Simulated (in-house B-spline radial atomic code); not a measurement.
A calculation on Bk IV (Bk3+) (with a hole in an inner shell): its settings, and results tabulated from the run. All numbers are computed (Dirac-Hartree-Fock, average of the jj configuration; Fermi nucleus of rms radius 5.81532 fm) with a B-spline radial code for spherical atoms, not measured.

In the input, a minus or plus after the letter marks the j = l - 1/2 or j = l + 1/2 subshell.

Command:
```bash
python run_scf.py task.json out
```
Settings (nuclear radius in fm, mass in u):
```
Z                97
configuration    1s2 2s2 2p6 3s2 3p6 3d10 4s2 4p-2 4p+3 4d10 4f14 5s2 5p6 5d10 5f9 6s2 6p6
hamiltonian      dirac
method           hf
spin_polarised   False
nucleus          fermi
rms_radius       5.81532
atomic_mass      247.07031
speed_of_light   137.035999084
```

Output (hartree, bohr):
```
 radial grid: 77 intervals, B-splines of order 8, outer radius 51.8919 bohr

 iter        energy (Eh)    residual
    1      -32104.996679    2.17e+00
    2      -32123.590236    7.41e-01
    3      -32135.066035    2.08e-01
    4      -32135.925994    7.05e-02
    5      -32136.019476    2.10e-02
    6      -32136.031572    9.10e-03
    7      -32136.033414    1.44e-03
    8      -32136.033528    5.74e-04
    9      -32136.033538    4.20e-05
   10      -32136.033539    5.59e-06
   11      -32136.033539    2.10e-07

 total energy                    -32136.03354
 kinetic                           40501.3107
 electron-nucleus                 -83885.3316
 electron-electron                 11247.9873

 first-order corrections (not in the total)
   Gaunt                            50.9371
   retardation                      -5.3272
   frequency dependence             -1.2860
   self-energy                      42.8055
   Uehling                         -11.6245
   Wichmann-Kroll                    0.6553
   recoil                            0.0395

 orbital      occ     eigenvalue          <r>       <r^2>       <1/r>       r_max    small
 1s1/2      2.000     -4873.9319    0.0126019 0.000224817     135.017    0.007362  1.44e-01
 2s1/2      2.000      -938.2706    0.0520016   0.0032789     34.5723     0.04469  3.44e-02
 2p1/2      2.000      -905.6848    0.0418238  0.00223508     34.5246     0.03143  3.46e-02
 2p3/2      4.000      -721.7826     0.052724  0.00339112     24.2262       0.041  2.86e-02
 3s1/2      2.000      -245.6611     0.135624   0.0212246      12.509      0.1264  1.19e-02
 3p1/2      2.000      -230.8144      0.12709   0.0189831     12.4126      0.1167  1.19e-02
 3p3/2      4.000      -187.3865     0.146662   0.0250485     9.68269      0.1355  1.01e-02
 3d3/2      4.000      -164.3323      0.12613   0.0186787     9.57496      0.1039  9.98e-03
 3d5/2      6.000      -155.8519     0.131787   0.0202648     9.05618      0.1088  9.55e-03
 4s1/2      2.000       -67.3739     0.292762   0.0968727     5.37089      0.2805  4.41e-03
 4p1/2      2.000       -60.6767     0.290286   0.0960131     5.26056      0.2761  4.31e-03
 4p3/2      3.000       -48.9016     0.327829    0.122283      4.3424      0.3115  3.67e-03
 4d3/2      4.000       -38.0336     0.321025    0.118689     4.17531      0.2982  3.46e-03
 4d5/2      6.000       -35.7753     0.331783    0.126553     3.99312      0.3082  3.30e-03
 4f5/2      6.000       -21.6132     0.315883    0.115954     3.73805      0.2591  2.94e-03
 4f7/2      8.000       -20.9979     0.320976    0.119578      3.6707      0.2633  2.88e-03
 5s1/2      2.000       -16.8679      0.60139    0.404105     2.40535       0.574  1.47e-03
 5p1/2      2.000       -14.0046     0.621105    0.433066     2.29812      0.5869  1.37e-03
 5p3/2      4.000       -10.9840     0.695477    0.543643     1.97682      0.6569  1.17e-03
 5d3/2      4.000        -6.6751     0.766004    0.666431     1.74433      0.6973  9.41e-04
 5d5/2      6.000        -6.2040     0.793004    0.714087     1.67212      0.7202  8.86e-04
 5f5/2      3.857        -1.5417      1.09074      1.4253     1.20579      0.8574  4.93e-04
 5f7/2      5.143        -1.4769      1.12005     1.50668      1.1741      0.8739  4.70e-04
 6s1/2      2.000        -3.4574       1.3263     1.96613     1.01001       1.212  3.58e-04
 6p1/2      2.000        -2.5063      1.45169      2.3655    0.914023       1.304  3.01e-04
 6p3/2      4.000        -1.9686      1.67877     3.16107    0.768488       1.496  2.25e-04
```

Run time, properties included: 3 s on 1 thread of Arm Neoverse N1, with other jobs on the host.

For the Dirac Hamiltonian the kinetic term is c α·p + (β - 1)c².
